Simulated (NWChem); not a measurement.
System: BNH6; SMILES of its parts B.N

The following NWChem deck was run.

```
start job
memory heap 200 mb stack 900 mb global 1100 mb
geometry units angstroms noautosym nocenter noautoz
  B      0.000000     0.000000     0.925782
  H      1.160926     0.212454     1.251465
  H     -0.764454     0.899165     1.251465
  H     -0.396473    -1.111619     1.251465
  N      0.000000     0.000000    -0.709906
  H      0.614166    -0.726393    -1.079678
  H      0.321992     0.895080    -1.079678
  H     -0.936158    -0.168687    -1.079678
end
basis spherical
  B library 6-311g**
  H library 6-311g**
  N library 6-311g**
end
dft
  xc pbe0
  iterations 150
end
tddft
  cis
  ecut -5.9
  nroots 6
  notriplet
end
task tddft energy
```

Parts of the log:

```
             Northwest Computational Chemistry Package (NWChem) 7.3.0
             --------------------------------------------------------

                             Geometry "geometry" -> ""
                             -------------------------

 Output coordinates in angstroms (scale by  1.889725989 to convert to a.u.)

  No.       Tag          Charge          X              Y              Z
 ---- ---------------- ---------- -------------- -------------- --------------
    1 B                    5.0000     0.00000000     0.00000000     0.92578200
    2 H                    1.0000     1.16092600     0.21245400     1.25146500
    3 H                    1.0000    -0.76445400     0.89916500     1.25146500
    4 H                    1.0000    -0.39647300    -1.11161900     1.25146500
    5 N                    7.0000     0.00000000     0.00000000    -0.70990600
    6 H                    1.0000     0.61416600    -0.72639300    -1.07967800
    7 H                    1.0000     0.32199200     0.89508000    -1.07967800
    8 H                    1.0000    -0.93615800    -0.16868700    -1.07967800

 Effective nuclear repulsion energy (a.u.)      40.6037643095

                                 NWChem DFT Module
                                 -----------------

 Summary of "ao basis" -> "ao basis" (spherical)
 ------------------------------------------------------------------------------
       Tag                 Description            Shells   Functions and Types
 ---------------- ------------------------------  ------  ---------------------
 B                          6-311g**                 8       18   4s3p1d
 H                          6-311g**                 4        6   3s1p
 N                          6-311g**                 8       18   4s3p1d

            General Information
            -------------------
          SCF calculation type: DFT
          Wavefunction type:  closed shell.
          No. of atoms     :     8
          No. of electrons :    18
           Alpha electrons :     9
            Beta electrons :     9
          Charge           :     0
          Spin multiplicity:     1
          Use of symmetry is: off; symmetry adaption is: off
          Maximum number of iterations: 150
          AO basis - number of functions:    72
                     number of shells:    40
          Convergence on energy requested:  1.00D-06
          Convergence on density requested:  1.00D-05
          Convergence on gradient requested:  5.00D-04

              XC Information
              --------------
                         PBE0 Method XC Functional
                     Hartree-Fock (Exact) Exchange  0.250
          PerdewBurkeErnzerhof Exchange Functional  0.750
            Perdew 1991 LDA Correlation Functional  1.000 local
           PerdewBurkeErnz. Correlation Functional  1.000 non-local

             Grid Information
             ----------------
          Grid used for XC integration:  medium
          Radial quadrature: Mura-Knowles
          Angular quadrature: Lebedev.
          Tag              B.-S. Rad. Rad. Pts. Rad. Cut. Ang. Pts.
          ---              ---------- --------- --------- ---------
          B                   0.85       49           8.0       434
          H                   0.35       45          10.0       434
          N                   0.65       49           8.0       434
          Grid pruning is: on
          Number of quadrature shells:   368
          Spatial weights used:  Erf1

      Superposition of Atomic Density Guess
      -------------------------------------

 Sum of atomic energies:         -81.83876708

      Non-variational initial energy
      ------------------------------

 Total energy =     -82.973484
 1-e energy   =    -188.745431
 2-e energy   =      65.168182
 HOMO         =      -0.381177
 LUMO         =       0.054339

[...]

                                NWChem TDDFT Module
                                -------------------

            General Information
            -------------------
           No. of orbitals :     144
            Alpha orbitals :      72
             Beta orbitals :      72
        Alpha frozen cores :       0
         Beta frozen cores :       0
     Alpha frozen virtuals :       0
      Beta frozen virtuals :       0
         Spin multiplicity :       1
    Number of AO functions :      72
        Use of symmetry is : off
      Symmetry adaption is : off
         Schwarz screening :  0.10D-07

              XC Information
              --------------
                  PBE0 Method XC Functional
              Hartree-Fock (Exact) Exchange   0.25
   PerdewBurkeErnzerhof Exchange Functional   0.75
     Perdew 1991 LDA Correlation Functional   1.00 local
    PerdewBurkeErnz. Correlation Functional   1.00 non-local

             TDDFT Information
             -----------------
          Calculation type : Tamm-Dancoff TDDFT
         Wavefunction type : Restricted singlets
          No. of electrons :      18
           Alpha electrons :       9
            Beta electrons :       9
              No. of roots :       6
          Max subspacesize :    5200
            Max iterations :     100
               Target root :       1
           Target symmetry : none
             Energy Cutoff :-0.59D+01
      Symmetry restriction : off
                 Algorithm : Optimal
        Davidson threshold :  0.10D-03

    6 smallest eigenvalue differences (eV)
--------------------------------------------------------
  No. Spin  Occ  Vir  Irrep   E(Occ)    E(Vir)   E(Diff)
--------------------------------------------------------
    1    1    2   10 a        -6.706     0.007   182.666
    2    1    2   11 a        -6.706     0.080   184.657
    3    1    2   12 a        -6.706     0.080   184.657
    4    1    2   13 a        -6.706     0.140   186.284
    5    1    2   14 a        -6.706     0.167   187.009
    6    1    2   15 a        -6.706     0.167   187.009
--------------------------------------------------------

  Entering Davidson iterations
  Restricted singlet excited states

  Iter   NTrls   NConv    DeltaV     DeltaE      Time
  ----  ------  ------  ---------  ---------  ---------
    1      6       0     0.88E-01   0.10+100        4.6
    2     12       0     0.46E-01   0.35E-02        5.1
    3     18       0     0.30E-01   0.36E-02        6.2
    4     24       4     0.10E-02   0.42E-03        4.6
    5     26       6     0.30E-04   0.21E-06        3.2
  ----  ------  ------  ---------  ---------  ---------
  Convergence criterion met

  Ground state a         -83.127354807043 a.u.

  ----------------------------------------------------------------------------
  Root   1 singlet a              6.657764193 a.u.              181.1671 eV
  ----------------------------------------------------------------------------
     Transition Moments    X  0.00000   Y  0.00000   Z -0.03838
     Dipole Oscillator Strength                    0.0065368935
     Electric Quadrupole                           0.0000093618
     Magnetic Dipole                               0.0000000000
     Total Oscillator Strength                     0.0065462553

     Occ.    2  a   ---  Virt.   10  a        0.99222
     Occ.    2  a   ---  Virt.   16  a        0.10660
  ----------------------------------------------------------------------------
  Root   2 singlet a              6.733585165 a.u.              183.2303 eV
  ----------------------------------------------------------------------------
     Transition Moments    X -0.01756   Y -0.00332   Z  0.00000
     Dipole Oscillator Strength                    0.0014335937
     Electric Quadrupole                           0.0000015432
     Magnetic Dipole                               0.0000027081
     Total Oscillator Strength                     0.0014378450

     Occ.    2  a   ---  Virt.   11  a        0.99717
  ----------------------------------------------------------------------------
  Root   3 singlet a              6.733585273 a.u.              183.2303 eV
  ----------------------------------------------------------------------------
     Transition Moments    X  0.00332   Y -0.01756   Z  0.00000
     Dipole Oscillator Strength                    0.0014334651
     Electric Quadrupole                           0.0000015432
     Magnetic Dipole                               0.0000027080
     Total Oscillator Strength                     0.0014377163

     Occ.    2  a   ---  Virt.   12  a        0.99717
  ----------------------------------------------------------------------------
  Root   4 singlet a              6.782102536 a.u.              184.5505 eV
  ----------------------------------------------------------------------------
     Transition Moments    X  0.00000   Y -0.00000   Z  0.06414
     Dipole Oscillator Strength                    0.0186030213
     Electric Quadrupole                           0.0000325048
     Magnetic Dipole                               0.0000000000
     Total Oscillator Strength                     0.0186355261

     Occ.    2  a   ---  Virt.   10  a        0.11029
     Occ.    2  a   ---  Virt.   13  a       -0.71288
     Occ.    2  a   ---  Virt.   16  a       -0.67735
     Occ.    2  a   ---  Virt.   19  a       -0.12328
     Occ.    2  a   ---  Virt.   22  a        0.05155
  ----------------------------------------------------------------------------
  Root   5 singlet a              6.792086089 a.u.              184.8221 eV
  ----------------------------------------------------------------------------
     Transition Moments    X  0.00001   Y  0.00002   Z -0.03668
     Dipole Oscillator Strength                    0.0060911905
     Electric Quadrupole                           0.0000093941
     Magnetic Dipole                               0.0000000000
     Total Oscillator Strength                     0.0061005846

[...]
```

Level: PBE0/6-311G** (spherical d), restricted-window TDA. The geometry was optimised at PBE0/def2-SVP. The quadrupole and magnetic terms of the printed total strengths depend on the origin.
